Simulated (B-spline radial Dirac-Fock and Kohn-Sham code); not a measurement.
**Diagram lines of Hs⁶⁹⁺**

System: Hs⁶⁹⁺, configuration [Kr] 4d3 (predicted ground configuration).

These are calculated numbers from a radial B-spline solver; the model is Dirac-Fock ΔSCF + Breit + QED. A line energy is the difference of two single-hole energies; the list is a selection of electric-dipole transitions between resolved j subshells. The model has no electron correlation.

```csv
line,energy (eV),wavelength (Å)
K-N3,172062.2,0.072058
K-N2,171324.7,0.072368
K-M3,166574.6,0.074432
K-M2,164399.7,0.075416
K-L3,148072.4,0.083732
K-L2,139340.1,0.088980
L1-N3,33770.5,0.36714
L1-N2,33033.0,0.37533
L2-N1,31757.2,0.39041
L1-M3,28282.9,0.43837
L2-M4,27929.6,0.44392
L1-M2,26108.0,0.47489
```
